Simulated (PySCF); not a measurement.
The vertical singlet excitations below were computed for one of the candidates. Level of theory: PySCF, TDDFT PBE0/def2-SVPD, vertical, gas phase, core orbitals frozen in the response. Geometries: GFN2-xTB, one conformer each.

```json
{"state": "S1", "ν̃ (cm⁻¹)": "41820", "f": "0.023", "main configurations (H = HOMO, L = LUMO)": "H→L (99%)"}
{"state": "S2", "ν̃ (cm⁻¹)": "46550", "f": "0.019", "main configurations (H = HOMO, L = LUMO)": "H→L+1 (84%), H→L+2 (10%)"}
{"state": "S3", "ν̃ (cm⁻¹)": "49000", "f": "0.0064", "main configurations (H = HOMO, L = LUMO)": "H-1→L (95%)"}
{"state": "S4", "ν̃ (cm⁻¹)": "50970", "f": "0.0046", "main configurations (H = HOMO, L = LUMO)": "H→L+2 (58%), H→L+4 (16%), H→L+1 (15%)"}
{"state": "S5", "ν̃ (cm⁻¹)": "53290", "f": "0.0006", "main configurations (H = HOMO, L = LUMO)": "H→L+4 (61%), H→L+2 (22%), H→L+5 (8%)"}
{"state": "S6", "ν̃ (cm⁻¹)": "53570", "f": "0.012", "main configurations (H = HOMO, L = LUMO)": "H-1→L+1 (91%)"}
```

**Question.** Which candidate is it?
A. `CP1(=N)CC=CC1`
B. `C#C[C@@H]1C=C1C=C`
C. `CCN(C)CC`

**Answer.** A. Its S1 lies at 5.18 eV; the nearest of the others has S1 at 4.58 eV. S1 is HOMO→LUMO (99%). Löwdin shares by element: HOMO nitrogen 58%, phosphorus 16%, carbon 13% or more; LUMO carbon 77% or more (atoms not listed hold the other 23%). At the same level the other candidates give, for their lowest levels:
- `CCN(C)CC`: 5.87 eV (f 0.017); 6.34 eV (f 0.043); 6.42 eV (f 0.051); 6.71 eV (f 0.100); 7.27 eV (f 0.005); T1 5.65 eV; HOMO -6.08, LUMO 0.85 eV
- `C#C[C@@H]1C=C1C=C`: 4.58 eV (f 0.016); 5.25 eV (f 0.010); 5.36 eV (f 0.388); 6.39 eV (f 0.001); 6.65 eV (f 0.024); T1 2.96 eV; HOMO -7.00, LUMO -1.39 eV
Triplets come from the Tamm–Dancoff approximation.

Without π bonds the low states may be Rydberg-like; a valence basis with one diffuse set may place them up to an eV too high.

Run times: 3 timed runs behind this (TDDFT PBE0/def2-SVPD; inputs of 13 to 19 atoms) needed 24 to 41 s of wall time each, on one thread of various Arm Neoverse and Intel Xeon processors. The hosts were shared with other jobs.
